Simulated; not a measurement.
Reactions of C3H10AlN, SMILES `C[CH]([AlH2])CN`.

Calculated with an electronic-structure code (gas phase, PBE0-D4/def2-TZVP geometries, no zero-point term in ΔE). CCSD(T)/CBS is the MP2 limit (def2-TZVPP, def2-QZVPP) plus CCSD(T) − MP2 in def2-TZVPP, frozen cores. This one scheme is used for every species. DFT in def2-TZVPP. B3LYP here is the variant with VWN-RPA as its local correlation; programs differ in this. For Ge outer-core shells are correlated without core-valence functions, which leaves a few kJ/mol of doubt a bond. Scalar relativity is left out up to krypton. Each species was taken in one conformer, which may not be the lowest. Close contacts that the SMILES don't draw, and that count in the energies: O···B 1.68 Å in `BCO`; O···Al 2.06 Å in `C[CH]([AlH2])OC=O`.

```csv
reaction,B3LYP-D4 (eV),CCSD(T)/CBS(def2) (eV)
`C[CH]([AlH2])CN` + NH₃ → `CC(N)CN` + `[AlH3]`,0.39,0.42
`C[CH]([AlH2])CN` + `BCO` → `OC[BH][AlH2]` + `CCCN`,0.03,0.10
`C[CH]([AlH2])CN` + `O=CO` → `C[CH]([AlH2])OC=O` + CH₃NH₂,0.30,0.37
`C[CH]([AlH2])CN` + H₂ → `CCCN` + `[AlH3]`,-0.44,-0.40
`C[CH]([AlH2])CN` + H–F → `NCF` + `C[CH2][AlH2]`,-0.14,0.07
`C[CH]([AlH2])CN` + `N[SiH2][GeH3]` → `[AlH2][NH][SiH2][GeH3]` + `CCCN`,-1.41,-1.40
`C[CH]([AlH2])CN` + `N[SiH2]F` → `NC[SiH](N)F` + `C[CH2][AlH2]`,-0.44,-0.38
`C[CH]([AlH2])CN` + H₂O → `C[CH]([AlH2])CO` + NH₃,0.03,0.09
`C[CH]([AlH2])CN` + `C=C=N` → `C=C=[N][AlH2]` + `CCCN`,-1.58,-1.51
`C[CH]([AlH2])CN` + `O[SiH2]S` → `[AlH2][O][SiH2]S` + `CCCN`,-1.98,-1.94
```

Largest T1 diagnostic: 0.016, for `O=CO`.

Wall times of runs on species here (2 to 15 atoms): PBE0-D4/def2-TZVPP single point (24 runs), 0.05 to 4.7 s each; CCSD(T)/def2-QZVPP single point (7 runs), 0.15 s to 8 min each; MP2/def2-QZVPP single point (17 runs), 4.9 to 37 s each; PBE0-D4/def2-TZVP vibrational analysis (20 runs), 0.15 s to 3.4 min each. They ran on 2 to 4 threads of various AMD EPYC, Arm Neoverse and Intel Xeon processors (where recorded). Some hosts were shared, so the times are rough. The program was a development build.
